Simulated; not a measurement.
Neutral moscovium, 115 electrons, occupied as [Rn] 5f14 6d9.75 7s2 7p3 7d0.25 (fractional occupations, a model configuration).

Method: Dirac Kohn-Sham, OLYP, spin-unpolarised, spherical densities, finite nucleus; open shells fill j = l - 1/2 first; Fermi nuclear charge, rms radius 6.1 fm (estimated from 0.836 A^(1/3) + 0.57 fm); computed with a radial shooting solver on a logarithmic mesh with Libxc functionals.

Energy parts (eV):
part                       energy
total                 -1387611.51
kinetic                2045490.78
electron-nucleus      -3901986.94
Hartree                 489494.07
exchange-correlation    -20609.42

Orbitals (lengths in bohr, moments of r in powers of bohr):
orbital  occ.  eigenvalue (eV)       <r>    <1/r>  small-component weight
1s1/2       2        -205871.2  0.009321    199.5                2.20e-01
2s1/2       2        -42409.87   0.03817    54.05                5.49e-02
2p1/2       2        -41466.94   0.02928    55.26                5.58e-02
2p3/2       4        -28823.10   0.04324    29.69                4.11e-02
3s1/2       2        -11442.39    0.1017    18.75                1.93e-02
3p1/2       2        -10951.61   0.09357    18.94                1.95e-02
3p3/2       4        -7879.416    0.1184    12.15                1.51e-02
3d3/2       4        -7082.802    0.1008    12.05                1.50e-02
3d5/2       6        -6576.468    0.1074    11.10                1.41e-02
4s1/2       2        -3317.199    0.2183    7.935                7.59e-03
4p1/2       2        -3069.996    0.2132    7.903                7.54e-03
4p3/2       4        -2186.349    0.2583    5.598                5.85e-03
4d3/2       4        -1796.314    0.2493    5.432                5.62e-03
4d5/2       6        -1657.942    0.2610    5.093                5.28e-03
4f5/2       6        -1146.781    0.2399    4.885                4.93e-03
4f7/2       8        -1105.667    0.2453    4.759                4.79e-03
5s1/2       2        -887.6851    0.4298    3.670                2.93e-03
5p1/2       2        -774.4620    0.4350    3.582                2.83e-03
5p3/2       4        -516.0536    0.5220    2.688                2.13e-03
5d3/2       4        -349.7571    0.5484    2.490                1.89e-03
5d5/2       6        -313.8779    0.5735    2.349                1.75e-03
5f5/2       6        -115.7651    0.6490    2.000                1.33e-03
5f7/2       8        -107.7876    0.6643    1.948                1.27e-03
6s1/2       2        -175.3429    0.8639    1.655                9.13e-04
6p1/2       2        -132.6464    0.9133    1.550                8.19e-04
6p3/2       4         -74.8845     1.135    1.167                5.44e-04
6d3/2       4         -24.8673     1.414   0.9226                3.47e-04
6d5/2    5.75         -19.8761     1.514   0.8555                3.03e-04
7s1/2       2         -18.4817     2.055   0.6345                1.65e-04
7p1/2       2          -8.8015     2.479   0.5218                1.10e-04
7p3/2       1          -3.4474     3.705   0.3439                4.66e-05
7d3/2    0.25          -0.2074     17.95  0.07362                1.01e-06

The highest occupied level is 7d3/2 at -0.207 eV. The density falls to 0.001 e/bohr^3 at r = 4.60 bohr.

Empty levels of this run are not shown, since the potential may be unsettled where no density lies.

Run time: the run behind this took 1.3 s of wall time on one thread (processor not recorded).
